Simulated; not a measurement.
The same path of Cl3GeH (5 atoms, charge 0, multiplicity 1) was run twice with different band settings. Lost on the way: Ge1–H2, Ge1–Cl3. Made: H2–Cl3.

Theory: RKS PBE0-D4/def2-SVP.

Relaxed end points:

```xyz
5
Properties=species:S:1:pos:R:3
Ge 0.177 0.000 0.286
H -0.066 0.000 1.792
Cl 2.270 0.000 -0.138
Cl -0.690 1.732 -0.616
Cl -0.690 -1.732 -0.616
```

```xyz
5
Properties=species:S:1:pos:R:3
Ge -1.040 0.000 0.170
H 1.729 0.000 2.132
Cl 1.906 0.000 0.855
Cl -0.798 1.685 -1.225
Cl -0.798 -1.685 -1.224
```

Common settings: spring 5.0 eV/Å²; optimiser quadratic models (default); start path through a guess of the saddle point; force threshold 0.05 eV/Å; end points relaxed.

| run | movable images | climbing image | iteration limit |
| --- | --- | --- | --- |
| 1 | 9 | yes | 39 |
| 2 | 8 | no | 49 |

Problem. What does each run give, and how far can it be trusted?

Solution. Run 1: converged after 9 iterations, highest image 2.166 eV above the first end. A vibrational analysis at the climbing image gives one clearly imaginary mode, 1063i cm⁻¹: a first-order saddle point.
Run 2: converged after 8 iterations, highest image 2.166 eV above the first end. No image climbed, so the highest image needn't sit at the top of the path.
The orbitals stay closed-shell, which can raise the energy where a bond breaks towards radicals; this wasn't checked here.

Wall time of the runs: PBE0-D4/def2-SVP relaxation (2 runs, 5 atoms), 20 to 41 s each; PBE0-D4/def2-SVP vibrational analysis, 83 s; PBE0-D4/def2-SVP path search (2 runs, 5 atoms), 4.2 to 5.4 min each. They ran on 2 threads of Intel Xeon Platinum 8259CL (Skylake/Cascade Lake). Each time covers all that its run computed. The hosts were shared with other jobs. The program was a development build.
